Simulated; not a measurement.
Consider the redistribution: `C[O][Ge]([F])([Cl])[SeH]` + `C[SiH](O)S` → `C[SiH](S)[SeH]` + `C[O][Ge]([OH])([F])[Cl]`.

Gas-phase electronic energies from the program, PBE0-D4/def2-TZVP geometries. CCSD(T)/CBS is the MP2 limit (def2-TZVPP, def2-QZVPP) plus CCSD(T) − MP2 in def2-TZVPP, frozen cores. Functionals use def2-TZVPP. B3LYP here is the variant with VWN-RPA as its local correlation; programs differ in this. For Ge, Se outer-core shells are correlated without core-valence functions, which leaves a few kJ/mol of doubt a bond. Scalar relativity is left out up to krypton. Each species was taken in one conformer, which may not be the lowest.

`C[O][Ge]([F])([Cl])[SeH]`:

Z-matrix (Å, degrees):
```
C
O 1 1.421
H 1 1.093 2 111.6
H 1 1.091 2 107.0 3 119.1
H 1 1.094 2 111.4 3 -122.2
Ge 2 1.747 1 119.8 3 59.4
Cl 6 2.131 2 112.0 1 61.0
F 6 1.729 2 106.3 1 -52.6
Se 6 2.309 2 110.3 1 -175.1
H 9 1.471 6 89.8 2 41.8
```

`C[SiH](O)S`:

Cartesian coordinates in Å:
```
C -1.019 -0.258 -0.894
Si 0.388 0.478 0.060
O 1.700 -0.456 -0.283
S 0.009 0.583 2.164
H -1.927 0.332 -0.755
H -0.778 -0.285 -1.960
H -1.216 -1.281 -0.565
H 0.624 1.904 -0.287
H 2.493 -0.292 0.230
H -0.274 -0.725 2.289
```

`C[SiH](S)[SeH]`:

Cartesian coordinates in Å:
```
C 0.446 1.155 -0.345
Si 0.113 -0.673 -0.226
S -1.985 -1.053 -0.043
Se 1.117 -1.664 1.560
H 1.521 1.334 -0.419
H 0.063 1.674 0.535
H -0.037 1.575 -1.231
H 0.701 -1.389 -1.388
H -2.339 -0.142 -0.967
H 0.399 -0.817 2.523
```

`C[O][Ge]([OH])([F])[Cl]`:

Cartesian coordinates in Å:
```
C -0.833 -1.114 0.900
O 0.091 -0.041 0.792
Ge 0.426 0.693 -0.752
O 1.654 1.904 -0.536
F 0.973 -0.533 -1.829
Cl -1.275 1.546 -1.670
H -1.836 -0.812 0.584
H -0.515 -1.978 0.309
H -0.870 -1.400 1.952
H 2.185 1.735 0.249
```

```csv
level,ΔE (kcal/mol),difference from CCSD(T)/CBS
PBE-D4,14.5,0.7
r2SCAN-D4,14.8,1.0
PBE0-D4,14.0,0.2
B3LYP-D4,15.7,1.9
ωB97X-V,14.1,0.3
ωB97M-V,14.9,1.1
B2PLYP,15.1,1.3
PBE,14.7,0.9
r2SCAN,14.8,1.0
PBE0,14.2,0.4
B3LYP,16.1,2.3
HF/def2-TZVPP,14.3,0.5
MP2/def2-TZVPP,13.6,-0.2
SCS-MP2/def2-TZVPP,13.6,-0.2
CCSD/def2-TZVPP,13.7,-0.1
CCSD(T)/def2-TZVPP,13.6,-0.2
HF/def2-QZVPP,14.3,0.5
MP2/def2-QZVPP,13.7,-0.1
SCS-MP2/def2-QZVPP,13.7,-0.1
HF/CBS(def2),14.3,0.5
MP2/CBS(def2),13.8,0.0
CCSD/CBS(def2),14.0,0.2
CCSD(T)/CBS,13.8,0
```

Largest T1 diagnostic among the species: 0.012.

CCSD(T)/CBS has its own doubt, a few kJ/mol and more with outer-core shells, so smaller differences from it don't rank the levels.

Wall-clock times of runs on species here (10 atoms): PBE-D4/def2-TZVPP single point (4 runs), 2.6 to 6 s each on 2 to 4 threads, plus one NVIDIA H100 GPU for one of the runs; r2SCAN-D4/def2-TZVPP single point (4 runs), 2.8 to 9.5 s each on 2 to 4 threads, plus one NVIDIA H100 GPU for one of the runs; MP2/def2-QZVPP single point (4 runs), 5.5 to 27 s each on 2 to 4 threads, plus one NVIDIA H100 GPU for 2 of the runs; PBE0-D4/def2-TZVP vibrational analysis, 2.5 min on 2 threads. They ran on various AMD EPYC and Arm Neoverse processors. The hosts and some GPUs were shared, so the times are rough. The program was a development build.
